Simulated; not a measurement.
Ideal-gas functions of CH₄F₂SeSi (`FC[SiH](F)[SeH]`) at 400 K and 1 bar, from a frequency run at PBE0-D4/def2-TZVP.

Molar mass 161.08 g/mol, point group C1 (symmetry number 1), electronic degeneracy 1, moments of inertia 104.607, 455.031, 530.663 u Å². Harmonic wavenumbers (cm⁻¹, unscaled): 81, 104, 170, 204, 236, 273, 429, 609, 681, 752, 820, 842, 914, 1071, 1245, 1318, 1451, 2260, 2436, 3040, 3095.

Use S(trans) = R[1.5 ln M + 2.5 ln T − 1.1517]; rotational temperatures θ = 24.2544 K / I; S(rot) = R[ln(√π/σ · √(T³/θAθBθC)) + 1.5]; for each mode x = 1.438777 ν̃/T, S = R[x/(eˣ − 1) − ln(1 − e⁻ˣ)] and H = RT x/(eˣ − 1); 1 cm⁻¹ = 0.0119627 kJ/mol; R = 8.31446 J/(mol·K).

By hand: the entropy, in J/(mol·K).

Translation 178.3. Rotation: θ = 0.2319, 0.0533, 0.0457 K, giving 123.0. Vibration, mode by mode: 18.60, 16.54, 12.53, 11.07, 9.92, 8.79, 5.49, 3.28, 2.68, 2.19, 1.80, 1.69, 1.38, 0.87, 0.52, 0.42, 0.28, 0.02, 0.01, 0.00, 0.00, in all 98.1. Electronic 0.0. Sum 399.4 J/(mol·K).

By hand: H − E and G − E in kJ/mol, counted from the electronic energy.

Zero-point energy ½ × 22031 × 0.0119627 = 131.8; thermal vibration 20.2; translation, rotation and pV give 4 RT = 13.3. H − E = 165.3 kJ/mol, and G − E = 165.3 − 400 × 399.4/1000 = 5.5 kJ/mol.

Vibration gives 25 % of the entropy, 35.1 J/(mol·K) of it from the modes under 150 cm⁻¹: soft modes count most, and the harmonic formula is weakest for them. The sum counts one conformer and one mirror image; others add a mixing term.

Wall times of runs on this molecule (9 atoms): PBE0-D4/def2-TZVP relaxation, 23 s; PBE0-D4/def2-TZVP vibrational analysis, 89 s. They ran on 4 threads (processor not recorded). The program was a development build.
